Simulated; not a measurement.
Ra LV, configuration [Ar] 3d10 4s2 4p3 6s1 (not the ground configuration). Method: Dirac Kohn-Sham, PBE, spin-unpolarised, spherical densities, finite nucleus; open shells fill j = l - 1/2 first; Fermi nuclear charge, rms radius 5.7211 fm; computed with a radial shooting solver on a logarithmic mesh with Libxc functionals.

Normalised radial functions P(r) = r R(r) (large component), r in bohr:

```
   r/bohr * 4p3/2, o 6s1/2 (the largest magnitude, 2.1, reaches the edge; | marks zero, & curves that meet)
0.0009653                             * o
 0.001257                             * o
 0.001637                             * o
 0.002131                             *  o
 0.002775                             |* o
 0.003642                             |*  o
 0.004743                             |*  o
 0.006176                             | * o
 0.008042                             |  *o
  0.01047                             |  o*
  0.01363                             |o    *
  0.01775                            o|        *
  0.02312                          o  |          *
   0.0301                        o    |           *
   0.0392                       o     |           *
  0.05104                         o   |       *
  0.06646                             &
  0.08724                   *         |     o
   0.1136            *                |       o
   0.1479               *             |  o
   0.1926                       o     |*
   0.2508                   o         |                  *
   0.3266                             o                          *
   0.4252                             |            o      *
   0.5537                             |    o  *
    0.721              o              | *
   0.9388            o                *
    1.222                       o     *
    1.592                            o*
    2.073                             &
```

4p3/2: eigenvalue -3297.7 eV, 2 radial nodes at r = 0.0661, 0.189 bohr, <r> = 0.326 bohr, 90 % of the charge inside 0.465 bohr. 6s1/2: eigenvalue -1423.2 eV, 5 radial nodes at r = 0.0166, 0.0664, 0.163, 0.326, 0.591 bohr, <r> = 0.784 bohr, 90 % of the charge inside 1.07 bohr.

Time and hardware: the run behind this took 0.09 s (wall time) on one thread (processor not recorded).
